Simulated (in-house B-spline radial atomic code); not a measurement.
**Ionising neutral flerovium with different functionals**

Computed with an all-electron radial atomic-structure program (B-spline basis): four-component Dirac-Coulomb Hamiltonian, Fermi nucleus of rms radius 6.10357 fm, spin-restricted, spherical fractional occupations for the functionals, and exact exchange of hybrids averaged over the configuration. The ionisation energy is the difference of two self-consistent energies, [Rn] 5f14 6d10 7s2 7p2 → [Rn] 5f14 6d10 7s2 7p1, without Breit or QED terms; ε is the level of the shell that loses the electron (mean over j). The electron is taken from both j subshells in proportion to 2j + 1, so the result is a j average, not the step between ground levels.

```
   method                    rung  ΔSCF (eV)  -ε(7p) (eV)
    wB97X  range-separated hybrid       6.94         6.81
  LC-wPBE  range-separated hybrid       6.82         6.84
CAM-B3LYP  range-separated hybrid          ?            ?
    HSE06  range-separated hybrid          ?            ?
```

(1) What does HSE06 give?

(2) What does CAM-B3LYP give?

(3) Among the functionals, which spreads more, the ΔSCF values or the orbital energies?

## Answers

(1) ΔSCF 6.86 eV, and -ε(7p) = 4.35 eV.

(2) ΔSCF 6.99 eV, and -ε(7p) = 5.90 eV.

(3) The orbital energies: ΔSCF values span about 0.17 eV and the orbital energies 2.49 eV; here energy differences depend much less on the functional than eigenvalues do.

Time and hardware: 4 timed runs behind this took 9.3 to 14 s of wall time each, on one thread (processor not recorded).
